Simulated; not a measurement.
BeCl$_{2}$, charge -1, doublet, at a GFN2-xTB geometry (such geometries of metal compounds can be far from the true shape) (a state made from the parent by changing its charge; the spin is typed, not shown lowest) (a gas-phase anion, which may not be bound at this level).

The input:
Input:
```yaml
crystal:
  periodic: [false, false, false]
  atoms:
    - {symbol: Be, position_ang: [0.63523935, -0.52375334, 0.52873359]}
    - {symbol: Cl, position_ang: [1.12177449, 0.35563755, -1.20848181]}
    - {symbol: Cl, position_ang: [-1.27124257, -0.23240147, 1.08407390]}
basis:
  gaussian:
    orbitals: def2-SVP
hamiltonian:
  xc: hf
total_charge: -1
magnetization: {spin_polarized: true, initial_magnetization: 1}
accuracy: high
```

Problem. What does this run give for the <S^2>, total energy, number of basis functions?

Solution. 
The <S^2> comes out as 0.752 and the total energy comes out as -933.4728 Eh. The number of basis functions is 45.

A gas-phase anion may not be bound at this level; its values then depend on the basis.
